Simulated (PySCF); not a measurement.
Estimate the missing entries of this data sheet.

C₄H₂F₃NO.
Atom-mapped SMILES: `[N:1]#[C:2][CH2:3][C:4](=[O:5])[C:6]([F:7])([F:8])[F:9]` (hydrogens: H10, H11 on C3)

Conformer (atom-mapped SMILES and torsion angles): `[N:1]#[C:2][CH2:3][C:4](=[O:5])[C:6]([F:7])([F:8])[F:9]`: C2–C3–C4–O5 132°, C3–C4–C6–F7 81°.

```tsv
property	level	value
point group	PBE0-D3(BJ)/def2-SVP	C1
rotational constants A, B, C	PBE0-D3(BJ)/def2-SVP	?
dipole moment	PBE0/def2-SVPD	2.99 D
HOMO energy	PBE0/def2-SVPD	?
LUMO energy	PBE0/def2-SVPD	?
lowest singlet excitation	TDDFT PBE0/def2-SVPD	?
strongest line among the 6 lowest singlet transitions	TDDFT PBE0/def2-SVPD	?
static isotropic polarisability	PBE0/def2-SVPD	?
electronic spatial extent ⟨r²⟩ about the centre of nuclear charge	PBE0/def2-SVPD	?
```

The electronic properties come from PySCF, for the isolated species, density fitting. The structure is a single PBE0-D3(BJ)/def2-SVP conformer in the gas phase; no vibrational or solvent corrections.

(1) What is the electronic spatial extent ⟨r²⟩ about the centre of nuclear charge?

(2) What is the HOMO energy?

(3) What is the static isotropic polarisability?

(4) What is the strongest line among the 6 lowest singlet transitions?

(5) Give the rotational constants A, B, C.

(6) What is the lowest singlet excitation?

(7) Give the LUMO energy.

## Answers

(1) 1042 bohr².

(2) -9.11 eV.

(3) 55.3 au.

(4) S6 at 7.74 eV (160 nm, f = 0.023).

(5) 2.508, 1.363, 1.097 GHz.

(6) 4.25 eV (292 nm, f = 0.000).

(7) -2.57 eV.

No computed singlet falls in the visible range (750 to 380 nm, 1.65 to 3.26 eV); S1 lies 0.99 eV above its blue end. The rotational constants make it an asymmetric top with κ = (2B − A − C)/(A − C) = -0.62, nearer the prolate limit (−1). The polarisability is 8.20 Å³ as a volume (1 au = 0.148185 Å³), or 0.81 au for each of the 68 electrons. The largest Löwdin shares of the LUMO are 0.39 on C4, 0.36 on O5, 0.06 on C3 and 0.05 on C6.

Wall times with 11 atoms in the input: TDDFT PBE0/def2-SVPD, 75 s; PBE0-D3(BJ)/def2-SVP geometry optimisation, 2 min. They ran on one thread of Arm Neoverse N1. The times give a sense of scale, and aren't a controlled comparison. The hosts were shared with other jobs, which can slow a run.
